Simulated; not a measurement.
A set of 12 reactions (ligand exchange), with CCSD(T)/CBS values in kJ/mol:

```json
{"reaction": "`[GeH3][c]1ccccc1` + `[SiH3]N[SiH3]` → `[SiH3][N]([SiH3])[GeH3]` + `c1ccccc1`", "ΔE": "-28.6"}
{"reaction": "`O[Si]O[SiH3]` + NH₃ → `N[Si]O` + `O[SiH3]`", "ΔE": "60.9"}
{"reaction": "`O[SiH2][SiH2][ZnH]` + `O[SiH3]` → `O[SiH2][SiH2]O[SiH3]` + `[ZnH2]`", "ΔE": "-62.6"}
{"reaction": "`O[SiH2]C#C[SiH3]` + `[NH2][GaH][OH]` → `[NH2][GaH][O][SiH2]O` + `C#C[SiH3]`", "ΔE": "-94.0"}
{"reaction": "`CC[Si]F` + HBr → `F[Si]Br` + `CC`", "ΔE": "-154.5"}
{"reaction": "`FB[SiH3]` + `O[SiH2][SiH3]` → `FBO[SiH2][SiH3]` + SiH₄", "ΔE": "-184.6"}
{"reaction": "`O[Si](O)(Cl)Cl` + CH₃OH → `CO[Si](O)(Cl)Cl` + H₂O", "ΔE": "-8.9"}
{"reaction": "`C[O][Ga]([CH3])[Cl]` + HI → `[CH3][Ga]([Cl])[I]` + CH₃OH", "ΔE": "-79.9"}
{"reaction": "`ClB(Cl)I` + H₂S → `SB(Cl)Cl` + HI", "ΔE": "-15.3"}
{"reaction": "`[SiH3][CH2][AlH][SiH2]Cl` + `C=C[NH][GeH3]` → `C=C[N]([GeH3])[SiH2]Cl` + `[AlH2][CH2][SiH3]`", "ΔE": "-73.8"}
{"reaction": "`B/N=C(/O)[SiH3]` + CH₃NH₂ → `BNC` + `N=C(O)[SiH3]`", "ΔE": "-49.8"}
{"reaction": "`N[SiH](O)[SiH2]F` + `N[SiH](O)F` → `N[Si@H](F)O[Si@@H](N)O` + `F[SiH3]`", "ΔE": "-159.0"}
```

Gas-phase electronic energies from the program, PBE0-D4/def2-TZVP geometries. CCSD(T)/CBS adds triple-zeta CCSD(T) − MP2 to the extrapolated MP2 energy (def2 sets, frozen cores). This one scheme is used for every species. DFT in def2-TZVPP. B3LYP here is the variant with VWN-RPA as its local correlation; programs differ in this. def2 core potentials past Kr. For Br, Ga, Ge, I outer-core shells are correlated without core-valence functions, which leaves a few kJ/mol of doubt a bond. Scalar relativity is left out up to krypton. One conformer a species, not always the lowest. Close contacts that the SMILES don't draw, and that count in the energies: Cl···Al 2.50 Å in `[SiH3][CH2][AlH][SiH2]Cl`.

(1) Give the mean, mean absolute and largest difference (level minus CCSD(T)/CBS, kJ/mol) for: PBE-D4, PBE0-D4, ωB97X-V, B2PLYP, PBE, r2SCAN, PBE0, B3LYP, HF/def2-TZVPP, MP2/def2-TZVPP, SCS-MP2/def2-TZVPP, HF/def2-QZVPP, MP2/CBS(def2), CCSD/CBS(def2). (An estimate is asked.)

The largest T1 diagnostic in the set is 0.016, for `[ZnH2]` (customary mark 0.02).

CCSD(T)/CBS is a level of theory with its own doubt, and the functionals carry their triple-zeta basis error, so these figures describe this set and don't rank the functionals.

Results:

(1) The calculation gave: 
| level | mean | mean absolute | largest |
| --- | --- | --- | --- |
| PBE-D4 | 9.2 | 11.8 | 31.9 |
| PBE0-D4 | 5.0 | 8.3 | 22.2 |
| ωB97X-V | 0.7 | 3.2 | 6.8 |
| B2PLYP | -0.1 | 3.1 | -6.8 |
| PBE | 10.7 | 14.2 | 34.4 |
| r2SCAN | 2.5 | 5.5 | 16.6 |
| PBE0 | 6.3 | 10.5 | 24.2 |
| B3LYP | 2.3 | 5.5 | 9.7 |
| HF/def2-TZVPP | -9.3 | 11.2 | -25.9 |
| MP2/def2-TZVPP | -2.2 | 3.2 | -8.7 |
| SCS-MP2/def2-TZVPP | -2.8 | 4.3 | -11.6 |
| HF/def2-QZVPP | -9.8 | 11.8 | -28.5 |
| MP2/CBS(def2) | -2.3 | 4.2 | -9.5 |
| CCSD/CBS(def2) | -1.1 | 1.4 | -3.5 |

Wall-clock times of runs on species here (2 to 15 atoms): PBE-D4/def2-TZVPP single point (45 runs), 0.2 to 13 s each on 2 to 4 threads, plus one NVIDIA H100 GPU for 4 of the runs; PBE0-D4/def2-TZVPP single point (45 runs), 0.2 to 11 s each on 2 to 4 threads, plus one NVIDIA H100 GPU for 4 of the runs; CCSD(T)/def2-QZVPP single point (14 runs), 1.4 s to 4.8 min each on 2 to 4 threads, plus one NVIDIA H100 GPU for 4 of the runs; MP2/def2-QZVPP single point (29 runs), 2.8 to 47 s each on 2 to 4 threads, plus one NVIDIA H100 GPU for 5 of the runs; PBE0-D4/def2-TZVP relaxation (45 runs), 0.6 s to 3.7 min each on 2 to 4 threads, plus one NVIDIA H100 GPU for 4 of the runs; PBE0-D4/def2-TZVP vibrational analysis (37 runs), 0.8 s to 4.1 min each on 2 to 4 threads, plus one NVIDIA H100 GPU for one of the runs. They ran on various AMD EPYC, Arm Neoverse and Intel Xeon processors (where recorded). Some hosts and some GPUs were shared, and the program was a development build.
